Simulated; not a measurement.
Results of a calculation; reference values are marked as such.
Li II, configuration [He] (the NIST ground configuration). Level of theory: scalar-relativistic Kohn-Sham, exchange-only LDA, spin-polarised, spherical densities, finite nucleus; Fermi nuclear charge, rms radius 2.444 fm (a radial shooting solver on a logarithmic mesh with Libxc functionals).

Normalised radial functions P(r) = r R(r), r in bohr:

```
   r/bohr * 1s, o 2s (the largest magnitude, 1.17, reaches the edge; | marks zero, & curves that meet)
  0.01679                             |o *
  0.02067                             |o  *
  0.02545                             |o   *
  0.03133                             |o    *
  0.03858                             | o    *
   0.0475                             | o      *
  0.05848                             | o       *
    0.072                             |  o        *
  0.08936                             |  o          *
     0.11                             |   o            *
   0.1355                             |   o              *
   0.1668                             |    o                *
   0.2053                             |    o                  *
   0.2528                             |    o                    *
   0.3113                             |    o                     *
   0.3832                             |    o                     *
   0.4718                             |    o                    *
   0.5809                             |  o                    *
   0.7153                             | o                  *
   0.8806                            o|                *
    1.084                         o   |            *
    1.335                       o     |        *
    1.644                    o        |    *
    2.024                 o           |  *
    2.511                o            |*
    3.092                o            *
    3.807                  o          *
    4.687                    o        *
    5.771                       o     *
    7.106                          o  *
    8.748                            o*
    10.77                            o*
```

1s: eigenvalue -57.729 eV, 0 radial nodes, <r> = 0.588 bohr, 90 % of the charge inside 1.07 bohr. 2s (empty): eigenvalue -6.182 eV, 1 radial node at r = 0.827 bohr, <r> = 3.41 bohr, 90 % of the charge inside 5.39 bohr.

Run time: the calculation behind this needed 0.05 s on one thread (processor not recorded).
